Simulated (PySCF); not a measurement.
Vertical excitations of a molecule C2H7FOSi from TDDFT-LC-ωPBE/def2-SVPD (PySCF 2.14.0), as energy in eV (oscillator strength): 8.61 (0.006), 8.90 (0.020), 9.05 (0.016), 9.35 (0.016), 9.44 (0.087), 9.63 (0.175), 9.79 (0.046), 9.94 (0.053), 9.98 (0.025), 10.06 (0.087). Lowest triplet (TDA): 8.19 eV. Coordinates come from a B3LYP-D3(BJ)/def2-SVP optimisation. The values are those of a single conformer.

### Question
Which structure fits?
A. OC[C@H](F)[SiH3]
B. CO[SiH](C)F
C. C[C@@H](O)[SiH2]F
D. OCC[SiH2]F

### Answer
B, CO[SiH](C)F
